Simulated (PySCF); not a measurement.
**C₆ coefficients of unlike pairs at B3LYP**

Calculated with PySCF 2.14 from the dipole response of each species, C₆(A,B) = (3/π) ∫ α_A(iu) α_B(iu) du, in atomic units, from isotropic polarisabilities. For ions this is the dispersion term alone; charge-induced terms of lower order in 1/R come first.

```json
{"species": "F", "configuration": "[He] 2s2 2p5 (2P)", "basis": "aug-cc-pCVTZ-DK (7s6p4d2f)", "relativity": "spin-free X2C", "α (bohr³)": "3.568", "C₆ (like pair)": "9.654"}
{"species": "C⁺", "configuration": "[He] 2s2 2p1 (2P)", "basis": "dyall-av3z (15s9p3d2f)", "relativity": "spin-free X2C", "α (bohr³)": "6.044", "C₆ (like pair)": "14.39"}
{"species": "Ra²⁺", "configuration": "[Rn] (1S)", "basis": "aug-cc-pVTZ-X2C (10s9p7d4f)", "relativity": "spin-free X2C", "α (bohr³)": "13.48", "C₆ (like pair)": "115.5"}
```

(1) Estimate C₆ for Ra²⁺ with F.

No spin-orbit coupling is included.

The other pairs:

| pair | C₆ |
| --- | --- |
| Ra²⁺, C⁺ | 39.88 |
| C⁺, F | 11.24 |

Answers

(1) The integral gives 33.20. The combination rule 2 C_A C_B / (C_A α_B/α_A + C_B α_A/α_B) gives 33.26 and the geometric mean 33.39.
